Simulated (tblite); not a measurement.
Compound: C8H7S (doublet state).
Z-matrix (Å and degrees, GFN2-xTB geometry), rows numbered from 1:
```
C 
C   1  1.3269
C   2  1.4608  1  126.44
C   3  1.3956  2  118.61  1   169.33
C   4  1.3927  3  120.68  2  -179.48
C   5  1.3597  4  117.62  3    -0.21
C   6  1.3665  5  124.26  4    -0.16
S   7  1.7738  6  122.46  5  -179.82
C   7  1.3927  6  117.95  5     0.13
H   1  1.0764  2  122.83  3    -0.29
H   1  1.0763  2  121.21  3  -179.86
H   2  1.0833  1  119.04  3   178.93
H   4  1.0805  3  120.13  2     0.16
H   5  1.0792  4  120.49  3   179.90
H   8  1.3308  7   95.08  6    -1.65
H   9  1.0792  3  121.36  2    -1.13
```

Computed values, GFN2-xTB/tblite, gas phase, harmonic and unscaled. The method is semi-empirical: single wavenumbers can be off by several per cent or more. Modes of hydrogen on sulfur can be 10 to 20 % off. One conformer, not necessarily the lowest. Open shells enter through the occupations alone, without spin polarisation, and single modes of such species can be off by tens of per cent.

Harmonic wavenumbers (cm⁻¹): 39.8, 146.4, 157.3, 199.5, 230.2, 292.0, 361.7, 385.0, 439.0, 466.7, 531.6, 572.9, 634.7, 689.1, 787.2, 821.1, 824.1, 851.0, 884.0, 891.4, 961.2, 1011.1, 1039.8, 1105.1, 1146.9, 1205.9, 1215.4, 1281.7, 1305.9, 1383.5, 1408.3, 1421.7, 1517.5, 1581.8, 1676.5, 2435.9, 3047.8, 3067.9, 3081.5, 3087.3, 3112.5, 3134.8.

A = 2391, B = 981.4, C = 696.6 MHz; mass 135.027 u (most abundant isotopes); point group C1, symmetry number 1; spin multiplicity 2.

**Question.** Zero-point energy?

**Answer.** ½Σν̃ = 25217 cm⁻¹ = 301.67 kJ/mol.

**Question.** Give the ideal-gas entropy at 200 K and 1 bar in the rigid-rotor, harmonic-oscillator model (classical rotation).

**Answer.** Translation 161.74, rotation 119.14, vibration 60.04, spin (R ln 2) 5.76: S = 346.7 J/(mol K).

**Question.** And Cp and H(200 K) − H(0)?

**Answer.** Cp = 107.41 J/(mol K), of which vibrations give 74.15 (their classical limit is 42 R = 349.2); H(200 K) − H(0) = 13.48 kJ/mol without the zero-point energy, 6.82 from vibrations.

**Question.** What must be added to the electronic energy to get the Gibbs energy at 200 K and 1 bar?

**Answer.** ZPE + [H(200 K) − H(0)] − T·S = 301.67 + 13.48 − 69.34 = 245.81 kJ/mol.

**Question.** Which modes carry the vibrational entropy at 200 K?

**Answer.** 39.8 cm⁻¹: 18.74; 146.4 cm⁻¹: 8.26; 157.3 cm⁻¹: 7.72; 199.5 cm⁻¹: 5.99; 230.2 cm⁻¹: 5.01; 292.0 cm⁻¹: 3.52 J/(mol K); the other 36 give 10.81 together.

**Question.** How do the functions run with temperature in this model?

**Answer.** 
| T (K) | S (J/(mol K)) | Cp (J/(mol K)) | H − H(0) (kJ/mol) | G − H(0) (kJ/mol) | ln q(vib) |
| --- | --- | --- | --- | --- | --- |
| 50 | 249.6 | 46.4 | 1.94 | -10.54 | 0.41 |
| 100 | 287.9 | 66.8 | 4.77 | -24.03 | 1.19 |
| 298.15 | 397.1 | 147.4 | 25.99 | -92.39 | 5.20 |
| 373.15 | 433.2 | 175.6 | 38.12 | -123.54 | 6.85 |
| 500 | 490.4 | 215.3 | 63.03 | -182.18 | 9.68 |
| 750 | 588.5 | 267.7 | 123.97 | -317.43 | 15.14 |
| 1000 | 670.3 | 300.0 | 195.22 | -475.08 | 20.23 |

q(vib) and H(0) count from the zero-point level.

**Question.** Blend soft modes into free rotors: weight 1/[1 + (100 cm⁻¹/ν̃)⁴] for the oscillator and the rest for a rotor with moment μB/(μ + B), μ = h/(8π²ν), B = 10⁻⁴⁴ kg m². What vibrational entropy results?

**Answer.** 55.93 J/(mol K) in place of 60.04, which changes −T·S at 200 K by +0.82 kJ/mol.

Hindered rotation and anharmonicity are outside this model. Other conformers, if any are populated, would add a mixing term that is left out. The structure is chiral; the term R ln 2 for an equal mix with its mirror image is left out.

Timing: the GFN2-xTB harmonic vibrations run behind this (16 atoms in its input) took 0.58 s (wall time) on one thread of Arm Neoverse V1. The host was shared, so the time is rough.
